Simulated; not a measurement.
One composition, many first guesses: [BHN]−. Multiplicity 1 throughout.

Atoms are numbered as in this geometry, which each start damages in one way:

```xyz
3

B     -0.0099    -0.0049    -0.0019
N      1.2453     0.0003     0.0139
H     -1.2354     0.0046    -0.0120
```
Charge -1, spin multiplicity 1.

Method: PBE/def2-TZVPD, restricted.

```
                              start  first stationary point                             final structure  point group  ΔE (kcal/mol)
-  --------------------------------  ----------------------  ------------------------------------------  -----------  -------------
A     bond B1-H3 stretched by 0.5 A                 minimum                                  same bonds          C∞v            0.0
B    all coordinates scaled by 1.25                 minimum                                  same bonds          C∞v            0.0
C     bond B1-N2 stretched by 1.4 A                 minimum                                  same bonds          C∞v            0.0
D  positions of B1 and N2 exchanged                 minimum  lost B–H; formed N–H (bonds: 1 B–N, 1 H–N)          C∞v            8.7
E    all coordinates scaled by 0.88                 minimum                                  same bonds          C∞v            0.0
```

ΔE is the electronic energy of the final structure above the lowest one found. Bonds are judged by distance (1.2 times the sum of covalent radii, 1.32 for bridging hydrogen, 1.5 where pieces are held stiffly; atoms across a flat four-ring of two O, N, S or halogen bridges, and doubly bridged s-block atoms, are not joined). An optimiser finds the nearest stationary point, so a lower structure may exist.
